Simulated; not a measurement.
The multiplicity was assumed; other spin states weren't computed.

These are r2SCAN-D4/def2-SVP values and carry that method's errors. No frequencies were computed at this level.

Input:
```yaml
crystal:
  periodic: [false, false, false]
  atoms:
    - { symbol: Co, position_ang: [0.339865, -0.205507, -0.00026] }
    - { symbol: C, position_ang: [-0.126979, -0.106855, 1.873375] }
    - { symbol: Si, position_ang: [-1.69472, 0.878548, 2.195915] }
    - { symbol: H, position_ang: [-1.64774, 2.195578, 1.541182] }
    - { symbol: H, position_ang: [-2.87678, 0.140305, 1.725192] }
    - { symbol: H, position_ang: [-1.862644, 1.105798, 3.641313] }
    - { symbol: Si, position_ang: [-0.100842, -1.93783, 2.320887] }
    - { symbol: H, position_ang: [-1.324497, -2.613638, 1.858656] }
    - { symbol: H, position_ang: [1.076486, -2.639132, 1.76325] }
    - { symbol: H, position_ang: [-0.033483, -2.109151, 3.781373] }
    - { symbol: Si, position_ang: [1.540602, 0.798825, 2.010091] }
    - { symbol: H, position_ang: [2.684082, 0.059427, 1.399321] }
    - { symbol: H, position_ang: [1.502671, 2.177734, 1.476996] }
    - { symbol: H, position_ang: [1.894194, 0.931666, 3.435533] }
    - { symbol: C, position_ang: [0.04023, 0.158213, -1.875412] }
    - { symbol: Si, position_ang: [0.014059, -1.739153, -2.00993] }
    - { symbol: H, position_ang: [1.192157, -2.408233, -1.383248] }
    - { symbol: H, position_ang: [-1.231387, -2.344002, -1.491032] }
    - { symbol: H, position_ang: [0.078552, -2.116427, -3.433965] }
    - { symbol: Si, position_ang: [-1.559351, 1.088172, -2.205626] }
    - { symbol: H, position_ang: [-2.704642, 0.441398, -1.545668] }
    - { symbol: H, position_ang: [-1.452864, 2.481381, -1.746019] }
    - { symbol: H, position_ang: [-1.838782, 1.119574, -3.65128] }
    - { symbol: Si, position_ang: [1.676875, 0.985593, -2.312119] }
    - { symbol: H, position_ang: [1.708291, 2.380705, -1.842335] }
    - { symbol: H, position_ang: [2.841699, 0.263657, -1.754358] }
    - { symbol: H, position_ang: [1.864948, 1.013555, -3.771831] }
basis:
  gaussian: { orbitals: def2-svp }
hamiltonian:
  xc: r2scan
  dispersion: d4
relax:
  max_steps: 150
magnetization:
  spin_polarized: true
  initial_magnetization: 3
```

Output:

```
[...]
mean field -87232.66378481 eV, -3205.7412656686 hartree, gradient 6.4e-6 eV, S^2 3.760850; 0 other end points of the search recorded, 0 dependent functions left out
reference -87232.66380608 eV, -3205.7412664504 hartree; 72, 69 occupied and 185, 188 virtual orbitals, 2922 factors
relax step  11: F+E_penalty+E_count = -87232.95571640 eV  Δ(F+E_penalty+E_count) = -1.387e-3 eV  max|allowed force component| = 1.284e-2 eV/Å  Δτ_max = 0.0533 Å  (93 SCF iters, accepted)
these checks for a lower state are left out or cut short: starts, cluster_reference, orbital_swaps, neighbouring_geometries, increment
2922 factors; their error is unknown
mean field evaluation 288: about -87232.6648 eV, gradient 6.6e-4 eV
mean field -87232.66477972 eV, -3205.7413022308 hartree, gradient 1.5e-7 eV, S^2 3.760869; 0 other end points of the search recorded, 0 dependent functions left out
reference -87232.66480101 eV, -3205.7413030133 hartree; 72, 69 occupied and 185, 188 virtual orbitals, 2922 factors
relax step  12: F+E_penalty+E_count = -87232.95681882 eV  Δ(F+E_penalty+E_count) = -1.102e-3 eV  max|allowed force component| = 2.833e-2 eV/Å  Δτ_max = 0.0660 Å  (154 SCF iters, accepted)
these checks for a lower state are left out or cut short: starts, cluster_reference, orbital_swaps, neighbouring_geometries, increment
2922 factors; their error is unknown
mean field -87232.66462471 eV, -3205.7412965345 hartree, gradient 1.8e-7 eV, S^2 3.760936; 0 other end points of the search recorded, 0 dependent functions left out
reference -87232.66464604 eV, -3205.7412973182 hartree; 72, 69 occupied and 185, 188 virtual orbitals, 2922 factors
relax step  13: F+E_penalty+E_count = -87232.95688552 eV  Δ(F+E_penalty+E_count) = -6.671e-5 eV  max|allowed force component| = 6.285e-2 eV/Å  Δτ_max = 0.1522 Å  (156 SCF iters, accepted)
these checks for a lower state are left out or cut short: starts, cluster_reference, orbital_swaps, neighbouring_geometries, increment
2922 factors; their error is unknown
mean field evaluation 320: about -87232.6666 eV, gradient 1.7e-1 eV
mean field -87232.66675669 eV, -3205.7413748833 hartree, gradient 1.6e-7 eV, S^2 3.760897; 0 other end points of the search recorded, 0 dependent functions left out
reference -87232.66677800 eV, -3205.7413756664 hartree; 72, 69 occupied and 185, 188 virtual orbitals, 2922 factors
relax step  14: F+E_penalty+E_count = -87232.95891561 eV  Δ(F+E_penalty+E_count) = -2.030e-3 eV  max|allowed force component| = 3.331e-2 eV/Å  Δτ_max = 0.0702 Å  (153 SCF iters, accepted)
these checks for a lower state are left out or cut short: starts, cluster_reference, orbital_swaps, neighbouring_geometries, increment
2922 factors; their error is unknown
mean field evaluation 352: about -87232.6684 eV, gradient 5.9e-6 eV
mean field -87232.66836246 eV, -3205.7414338941 hartree, gradient 5.9e-6 eV, S^2 3.760884; 0 other end points of the search recorded, 0 dependent functions left out
reference -87232.66838376 eV, -3205.7414346767 hartree; 72, 69 occupied and 185, 188 virtual orbitals, 2922 factors
relax step  15: F+E_penalty+E_count = -87232.96059867 eV  Δ(F+E_penalty+E_count) = -1.683e-3 eV  max|allowed force component| = 2.653e-2 eV/Å  Δτ_max = 0.0394 Å  (95 SCF iters, accepted)
these checks for a lower state are left out or cut short: starts, cluster_reference, orbital_swaps, neighbouring_geometries, increment
2922 factors; their error is unknown
mean field -87232.67275900 eV, -3205.7415954638 hartree, gradient 1.4e-7 eV, S^2 3.760850; 0 other end points of the search recorded, 0 dependent functions left out
reference -87232.67278028 eV, -3205.7415962458 hartree; 72, 69 occupied and 185, 188 virtual orbitals, 2922 factors
relax step  16: F+E_penalty+E_count = -87232.96521181 eV  Δ(F+E_penalty+E_count) = -4.613e-3 eV  max|allowed force component| = 6.754e-2 eV/Å  Δτ_max = 0.1998 Å  (155 SCF iters, accepted)
these checks for a lower state are left out or cut short: starts, cluster_reference, orbital_swaps, neighbouring_geometries, increment
2922 factors; their error is unknown
mean field evaluation 384: about -87232.6723 eV, gradient 1.0e-5 eV
mean field -87232.67228328 eV, -3205.7415779816 hartree, gradient 4.6e-6 eV, S^2 3.760825; 0 other end points of the search recorded, 0 dependent functions left out
reference -87232.67230459 eV, -3205.7415787648 hartree; 72, 69 occupied and 185, 188 virtual orbitals, 2922 factors
relax step  17: F+E_penalty+E_count = -87232.96507525 eV  Δ(F+E_penalty+E_count) = +1.366e-4 eV  max|allowed force component| = 1.196e-1 eV/Å  Δτ_max = 0.1906 Å  (87 SCF iters, rejected (line search))
these checks for a lower state are left out or cut short: starts, cluster_reference, orbital_swaps, neighbouring_geometries, increment
2922 factors; their error is unknown
mean field -87232.67602148 eV, -3205.7417153580 hartree, gradient 9.9e-6 eV, S^2 3.760823; 0 other end points of the search recorded, 0 dependent functions left out
reference -87232.67604277 eV, -3205.7417161402 hartree; 72, 69 occupied and 185, 188 virtual orbitals, 2922 factors
relax step  18: F+E_penalty+E_count = -87232.96888293 eV  Δ(F+E_penalty+E_count) = -3.671e-3 eV  max|allowed force component| = 5.843e-2 eV/Å  Δτ_max = 0.0927 Å  (83 SCF iters, accepted)
these checks for a lower state are left out or cut short: starts, cluster_reference, orbital_swaps, neighbouring_geometries, increment
2922 factors; their error is unknown
mean field evaluation 416: about -87232.6781 eV, gradient 1.0e-4 eV
mean field -87232.67813797 eV, -3205.7417931374 hartree, gradient 2.4e-6 eV, S^2 3.760828; 0 other end points of the search recorded, 0 dependent functions left out
reference -87232.67815927 eV, -3205.7417939202 hartree; 72, 69 occupied and 185, 188 virtual orbitals, 2922 factors
relax step  19: F+E_penalty+E_count = -87232.97120858 eV  Δ(F+E_penalty+E_count) = -2.326e-3 eV  max|allowed force component| = 3.005e-2 eV/Å  Δτ_max = 0.0982 Å  (107 SCF iters, accepted)
these checks for a lower state are left out or cut short: starts, cluster_reference, orbital_swaps, neighbouring_geometries, increment
2922 factors; their error is unknown
mean field -87232.68021081 eV, -3205.7418693129 hartree, gradient 8.2e-6 eV, S^2 3.760779; 0 other end points of the search recorded, 0 dependent functions left out
reference -87232.68023214 eV, -3205.7418700967 hartree; 72, 69 occupied and 185, 188 virtual orbitals, 2922 factors
relax step  20: F+E_penalty+E_count = -87232.97383769 eV  Δ(F+E_penalty+E_count) = -2.629e-3 eV  max|allowed force component| = 4.789e-2 eV/Å  Δτ_max = 0.1451 Å  (88 SCF iters, accepted)
these checks for a lower state are left out or cut short: starts, cluster_reference, orbital_swaps, neighbouring_geometries, increment
2922 factors; their error is unknown
mean field evaluation 448: about -87232.6809 eV, gradient 1.0e-5 eV
mean field -87232.68086360 eV, -3205.7418933025 hartree, gradient 1.5e-7 eV, S^2 3.760777; 0 other end points of the search recorded, 0 dependent functions left out
reference -87232.68088494 eV, -3205.7418940867 hartree; 72, 69 occupied and 185, 188 virtual orbitals, 2922 factors
relax step  21: F+E_penalty+E_count = -87232.97468050 eV  Δ(F+E_penalty+E_count) = -8.428e-4 eV  max|allowed force component| = 4.572e-2 eV/Å  Δτ_max = 0.0682 Å  (159 SCF iters, accepted)
these checks for a lower state are left out or cut short: starts, cluster_reference, orbital_swaps, neighbouring_geometries, increment
2922 factors; their error is unknown
mean field evaluation 480: about -87232.6818 eV, gradient 2.1e-5 eV
mean field -87232.68176691 eV, -3205.7419264986 hartree, gradient 1.8e-7 eV, S^2 3.760776; 0 other end points of the search recorded, 0 dependent functions left out
reference -87232.68178826 eV, -3205.7419272832 hartree; 72, 69 occupied and 185, 188 virtual orbitals, 2922 factors
relax step  22: F+E_penalty+E_count = -87232.97569545 eV  Δ(F+E_penalty+E_count) = -1.015e-3 eV  max|allowed force component| = 3.366e-2 eV/Å  Δτ_max = 0.0339 Å  (170 SCF iters, accepted)
these checks for a lower state are left out or cut short: starts, cluster_reference, orbital_swaps, neighbouring_geometries, increment
2922 factors; their error is unknown
mean field -87232.68304981 eV, -3205.7419736442 hartree, gradient 2.3e-6 eV, S^2 3.760757; 0 other end points of the search recorded, 0 dependent functions left out
reference -87232.68307118 eV, -3205.7419744295 hartree; 72, 69 occupied and 185, 188 virtual orbitals, 2922 factors
relax step  23: F+E_penalty+E_count = -87232.97730649 eV  Δ(F+E_penalty+E_count) = -1.611e-3 eV  max|allowed force component| = 2.972e-2 eV/Å  Δτ_max = 0.0870 Å  (118 SCF iters, accepted)
these checks for a lower state are left out or cut short: starts, cluster_reference, orbital_swaps, neighbouring_geometries, increment
2922 factors; their error is unknown
mean field evaluation 512: about -87232.6832 eV, gradient 1.2e-4 eV
mean field -87232.68319080 eV, -3205.7419788257 hartree, gradient 4.7e-6 eV, S^2 3.760759; 0 other end points of the search recorded, 0 dependent functions left out
reference -87232.68321218 eV, -3205.7419796114 hartree; 72, 69 occupied and 185, 188 virtual orbitals, 2922 factors
relax step  24: F+E_penalty+E_count = -87232.97769921 eV  Δ(F+E_penalty+E_count) = -3.927e-4 eV  max|allowed force component| = 2.165e-2 eV/Å  Δτ_max = 0.0624 Å  (88 SCF iters, accepted)
these checks for a lower state are left out or cut short: starts, cluster_reference, orbital_swaps, neighbouring_geometries, increment
2922 factors; their error is unknown
mean field -87232.68312430 eV, -3205.7419763817 hartree, gradient 1.9e-6 eV, S^2 3.760747; 0 other end points of the search recorded, 0 dependent functions left out
reference -87232.68314568 eV, -3205.7419771675 hartree; 72, 69 occupied and 185, 188 virtual orbitals, 2922 factors
relax step  25: F+E_penalty+E_count = -87232.97777951 eV  Δ(F+E_penalty+E_count) = -8.030e-5 eV  max|allowed force component| = 1.382e-2 eV/Å  Δτ_max = 0.0283 Å  (125 SCF iters, accepted)
these checks for a lower state are left out or cut short: starts, cluster_reference, orbital_swaps, neighbouring_geometries, increment
2922 factors; their error is unknown
mean field evaluation 544: about -87232.6832 eV, gradient 6.8e-5 eV
mean field -87232.68319427 eV, -3205.7419789532 hartree, gradient 5.3e-6 eV, S^2 3.760748; 0 other end points of the search recorded, 0 dependent functions left out
reference -87232.68321565 eV, -3205.7419797389 hartree; 72, 69 occupied and 185, 188 virtual orbitals, 2922 factors
relax step  26: F+E_penalty+E_count = -87232.97781730 eV  Δ(F+E_penalty+E_count) = -3.779e-5 eV  max|allowed force component| = 4.669e-3 eV/Å  Δτ_max = 0.0028 Å  (78 SCF iters, accepted)
2922 factors; their error is unknown
mean field evaluation 576: about -87232.5920 eV, gradient 4.7e0 eV
mean field -87232.68319427 eV, -3205.7419789532 hartree, gradient 5.3e-6 eV, S^2 3.760748; 9 other end points of the search recorded, 0 dependent functions left out
reference -87232.68321565 eV, -3205.7419797389 hartree; 72, 69 occupied and 185, 188 virtual orbitals, 2922 factors
Total energy: -87232.97783868 eV, -3205.7528069355 hartree
Atom 0 at     0.596842    -0.396022     0.003707 Å, force    -0.000350    -0.000518    -0.000589 eV/Å
Atom 1 at     0.035081    -0.109201     1.840799 Å, force    -0.000626     0.002348     0.004669 eV/Å
Atom 2 at    -1.791762     0.306506     1.953317 Å, force    -0.000737    -0.000926    -0.000729 eV/Å
Atom 3 at    -2.051009     1.659543     1.372420 Å, force     0.000240    -0.001241     0.000259 eV/Å
Atom 4 at    -2.616458    -0.703767     1.221315 Å, force     0.000530     0.000881     0.000835 eV/Å
Atom 5 at    -2.249849     0.324347     3.381723 Å, force     0.001530     0.000310    -0.001647 eV/Å
Atom 6 at     0.444387    -1.775831     2.621253 Å, force     0.000083     0.000472    -0.000002 eV/Å
Atom 7 at    -0.536107    -2.824948     2.203689 Å, force     0.000997     0.001455     0.000656 eV/Å
Atom 8 at     1.813587    -2.236695     2.211184 Å, force    -0.000340     0.000002    -0.000196 eV/Å
Atom 9 at     0.435614    -1.687255     4.118368 Å, force    -0.000461    -0.000229    -0.001667 eV/Å
Atom 10 at     1.140117     1.287884     2.452107 Å, force     0.001185    -0.001234     0.002167 eV/Å
Atom 11 at     2.589188     0.937188     2.297251 Å, force    -0.001850     0.000414    -0.000159 eV/Å
Atom 12 at     0.878452     2.549837     1.693888 Å, force    -0.000242    -0.001578     0.000631 eV/Å
Atom 13 at     0.897744     1.558182     3.907584 Å, force    -0.000319    -0.000501    -0.003614 eV/Å
Atom 14 at     0.123255     0.000023    -1.836527 Å, force    -0.001684    -0.000224    -0.003777 eV/Å
Atom 15 at    -0.591829    -1.615930    -2.488841 Å, force     0.001742    -0.000590    -0.002434 eV/Å
Atom 16 at     0.387420    -2.740419    -2.335542 Å, force    -0.001526     0.001851     0.000047 eV/Å
Atom 17 at    -1.845082    -1.982267    -1.759875 Å, force     0.001147     0.000755    -0.000755 eV/Å
Atom 18 at    -0.917374    -1.500910    -3.948724 Å, force     0.000398     0.000305     0.004237 eV/Å
Atom 19 at    -1.089081     1.428890    -1.950479 Å, force    -0.000239     0.001328     0.000173 eV/Å
Atom 20 at    -2.417731     1.026454    -1.395222 Å, force     0.001391     0.000409    -0.000149 eV/Å
Atom 21 at    -0.585626     2.618109    -1.196204 Å, force    -0.000589    -0.001260    -0.000992 eV/Å
Atom 22 at    -1.293887     1.843331    -3.377579 Å, force     0.000790    -0.001577     0.002042 eV/Å
Atom 23 at     1.800980     0.423605    -2.585685 Å, force     0.000068    -0.000382     0.000386 eV/Å
Atom 24 at     2.287598     1.753120    -2.103564 Å, force    -0.000614    -0.001119    -0.000485 eV/Å
Atom 25 at     2.829345    -0.605946    -2.217236 Å, force    -0.000337     0.000234     0.000102 eV/Å
Atom 26 at     1.726182     0.462375    -4.083126 Å, force    -0.000185     0.000614     0.000993 eV/Å
Dipole moment:     0.177472    -0.119847     0.003917 e Å
```

Cost: roughly 2.4 core-hours.
